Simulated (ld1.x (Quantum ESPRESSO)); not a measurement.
**Pseudopotential generation for ytterbium: TM, PBE, scalar-relativistic.**

Input for ld1.x (Quantum ESPRESSO) 7.5:

```
&input
   title='Yb', zed=70., rel=1, dft='PBE', iswitch=3,
   config='[Xe] 4f13 5d1 6s2 6p0',
   nld=3, rlderiv=2.45, eminld=-6.0, emaxld=5.0, deld=0.02
 /
 &inputp
   pseudotype=2, tm=.true., lloc=1,
   nlcc=.true.,
   file_pseudopw='Yb.UPF', file_wfcaegen='ae.wfc', file_wfcncgen='nc.wfc', file_beta='beta', file_chi='chi'
 /
3
5S  1  0   2.00   0.00  1.75  1.75  0.0
5D  3  2   1.00   0.00  2.25  2.25  0.0
5P  2  1   6.00   0.00  1.60  1.60  0.0
 &test
   configts(1)='5s2 5p6 5d1 6s2 6p0'
 /
```

Command:

```bash
ld1.x < Yb.in > Yb.out
```

Output (shortened: banner, matrices, multipoles, cross overlaps and the repeated all-electron block are left out):

```
Program LD1 v.7.5
     --------------------------- All-electron run ----------------------------

     Yb
     scalar relativistic calculation

     atomic number is 70.00
     dft =PBE   lsd =0 sic =0 latt =0  beta=0.20 tr2=1.0E-14
     Exchange-correlation= PBE
                           (   1   4   3   4   0   0   0)
     mesh =1269 r(mesh) =  99.63413 a.u. xmin = -7.00 dx = 0.01250
     1 Ry =  13.60569312 eV, c = 137.03599908

     n l     nl                  e(Ry)          e(Ha)          e(eV)
     1 0     1S 1( 2.00)     -4501.9898     -2250.9949    -61252.6914
     2 0     2S 1( 2.00)      -763.1952      -381.5976    -10383.7998
     2 1     2P 1( 6.00)      -672.6237      -336.3119     -9151.5122
     3 0     3S 1( 2.00)      -172.4929       -86.2465     -2346.8857
     3 1     3P 1( 6.00)      -145.1964       -72.5982     -1975.4973
     4 0     4S 1( 2.00)       -34.3928       -17.1964      -467.9373
     4 1     4P 1( 6.00)       -25.4259       -12.7129      -345.9365
     3 2     3D 1(10.00)      -111.9848       -55.9924     -1523.6313
     5 0     5S 1( 2.00)        -4.3614        -2.1807       -59.3402
     5 1     5P 1( 6.00)        -2.2800        -1.1400       -31.0206
     4 2     4D 1(10.00)       -13.6277        -6.8139      -185.4145
     4 3     4F 1(13.00)        -0.7065        -0.3532        -9.6122
     5 2     5D 1( 1.00)        -0.1367        -0.0684        -1.8602
     6 0     6S 1( 2.00)        -0.3362        -0.1681        -4.5737
     6 1     6P 1( 0.00)        -0.0985        -0.0492        -1.3399

     final scf error:  5.9E-15 reached in  43 iterations

     Etot =  -28119.247771 Ry,  -14059.623885 Ha, -382581.856019 eV

     Ekin =   30648.239932 Ry,   15324.119966 Ha,  416990.547281 eV
     Encl =  -69189.898667 Ry,  -34594.949334 Ha, -941376.528475 eV
     Eh   =   11007.171217 Ry,    5503.585609 Ha,  149760.193735 eV
     Exc  =    -584.760254 Ry,    -292.380127 Ha,   -7956.068561 eV

     normalization and overlap integrals

     s(1S/1S) =  1.000000  <r> =   0.0197  <r2> =    0.0005  r(max) =   0.0123
     s(2S/2S) =  1.000000  <r> =   0.0833  <r2> =    0.0082  r(max) =   0.0708
     s(2P/2P) =  1.000000  <r> =   0.0741  <r2> =    0.0067  r(max) =   0.0572
     s(3S/3S) =  1.000000  <r> =   0.2167  <r2> =    0.0537  r(max) =   0.1997
     s(3P/3P) =  1.000000  <r> =   0.2162  <r2> =    0.0542  r(max) =   0.1972
     s(4S/4S) =  1.000000  <r> =   0.4875  <r2> =    0.2683  r(max) =   0.4557
     s(4P/4P) =  1.000000  <r> =   0.5176  <r2> =    0.3049  r(max) =   0.4790
     s(3D/3D) =  1.000000  <r> =   0.1961  <r2> =    0.0451  r(max) =   0.1595
     s(5S/5S) =  1.000000  <r> =   1.1919  <r2> =    1.6003  r(max) =   1.0661
     s(5P/5P) =  1.000000  <r> =   1.4158  <r2> =    2.2849  r(max) =   1.2232
     s(4D/4D) =  1.000000  <r> =   0.5585  <r2> =    0.3621  r(max) =   0.4912
     s(4F/4F) =  1.000000  <r> =   0.7408  <r2> =    0.7312  r(max) =   0.4790
     s(5D/5D) =  1.000000  <r> =   2.9074  <r2> =   10.8278  r(max) =   1.8478
     s(6S/6S) =  1.000000  <r> =   3.6914  <r2> =   15.5520  r(max) =   3.1237
     s(6P/6P) =  1.000000  <r> =   5.4270  <r2> =   34.2814  r(max) =   4.3232

     ------------------------ End of All-electron run ------------------------

     --------------------- Generating NC pseudopotential ---------------------

      Generating local pot.: lloc=1, matching radius rcloc =   1.6000

      Computing core charge for nlcc:

       r > 0.95 : true rho core
       r < 0.95 : rho core = a sin(br)/r    a=  25.74  b=   2.76

      Integrated core pseudo-charge :  14.94

      Wfc   5S  rcut= 1.736  Using Troullier-Martins method

      Wfc   5D  rcut= 2.229  Using Troullier-Martins method

     ------------------- End of pseudopotential generation -------------------

     Computing logarithmic derivative in   2.44801
     Computing logarithmic derivative in   2.44801
     Computing the partial wave expansion
     R is outside the sphere for l=    0 j= 0.00
       no projector for channel:   1
     R is outside the sphere for l=    2 j= 0.00

     ---------------------- Testing the pseudopotential ----------------------

     Yb
     scalar relativistic calculation

     atomic number is 70.00   valence charge is 11.00
     dft =PBE   lsd =0 sic =0 latt =0  beta=0.20 tr2=1.0E-14
     mesh =1269 r(mesh) =  99.63413 xmin = -7.00 dx = 0.01250

     n l     nl             e AE (Ry)        e PS (Ry)    De AE-PS (Ry)
     1 0     5S   1( 2.00)       -4.36142       -4.36142        0.00000
     2 1     5P   1( 6.00)       -2.27997       -2.27999        0.00002
     3 2     5D   1( 1.00)       -0.13672       -0.13672       -0.00000
     2 0     6S   1( 2.00)       -0.33616       -0.39728        0.06112  !
     3 1     6P   1( 0.00)       -0.09848       -0.09961        0.00113

     eps = 1.1E-15  iter = 18

     Etot =  -28119.247771 Ry,  -14059.623885 Ha, -382581.856019 eV
     Etotps =  -110.850997 Ry,     -55.425499 Ha,   -1508.204651 eV

     Ekin =      23.725734 Ry,      11.862867 Ha,     322.805058 eV
     Encl =    -155.631880 Ry,     -77.815940 Ha,   -2117.479602 eV
     Ehrt =      62.772737 Ry,      31.386369 Ha,     854.066602 eV
     Ecxc =     -41.468136 Ry,     -20.734068 Ha,    -564.202737 eV
     (Ecc =     -26.450828 Ry,     -13.225414 Ha,    -359.881852 eV)
     Epseu=      -0.249452 Ry,      -0.124726 Ha,      -3.393970 eV

     ---------------------- End of pseudopotential test ----------------------
```

The potential misses its own reference levels by up to 0.8 eV. ld1.x takes every shell without a wave as core, so the model core holds the 6s electrons as well and exchange and correlation see them twice. This cancels in the reference configuration, but the file is broken for other ones, and its errors say nothing about a proper core correction.

Generation and configuration tests took about 2.5 s on one core of a shared server CPU.
